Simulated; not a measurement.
Species: Ac3+. Configuration: [Rn].

Calculated with a radial shooting solver on a logarithmic mesh with Libxc functionals: scalar-relativistic Kohn-Sham, SCAN, spin-polarised, spherical densities, finite nucleus; meta-GGA in the generalised Kohn-Sham scheme; Fermi nuclear charge, rms radius 5.6697 fm.

Energy parts (hartree):
total: -25694.1532
kinetic: 29796.5779
electron-nucleus: -64609.9172
Hartree: 9564.9249
exchange-correlation: -445.7388

Orbitals (lengths in bohr, moments of r in powers of bohr):
orbital  occ.  eigenvalue (hartree)      <r^2>
1s          2             -3936.991  0.0002873
2s          2             -728.7660   0.004307
2p          6             -612.2667   0.003790
3s          2             -182.9088    0.02757
3p          6             -150.1306    0.02924
3d         10             -120.0855    0.02434
4s          2             -46.34616     0.1285
4p          6             -35.58073     0.1488
4d         10             -24.17947     0.1638
4f         14             -11.96018     0.1688
5s          2             -10.59429     0.5717
5p          6              -7.35376     0.7262
5d         10              -3.79152      1.049
6s          2              -2.31388      2.855
6p          6              -1.53523      4.105

The highest occupied level is 6p at -41.776 eV. Summed over all electrons, <r^2> = 51.99 bohr^2, which gives a Langevin (diamagnetic) susceptibility term of -41.2 x 10^-6 cm^3/mol. The electron density at the nucleus is 5.308e+06 e/bohr^3 (large components only). The density falls to 0.001 e/bohr^3 at r = 3.67 bohr. For comparison, the ionisation energy in NIST's Atomic Spectra Database is 45 eV (semi-empirical). In exact Kohn-Sham theory the highest level is minus the ionisation energy, but local and semilocal functionals leave it too shallow, through self-interaction and a potential that decays too fast; potentials with the right tail come closer.

Beside tabulated values, note that scalar-relativistic runs lack spin-orbit coupling.

Run time: the calculation behind this took 0.37 s (wall time) on one thread (processor not recorded).
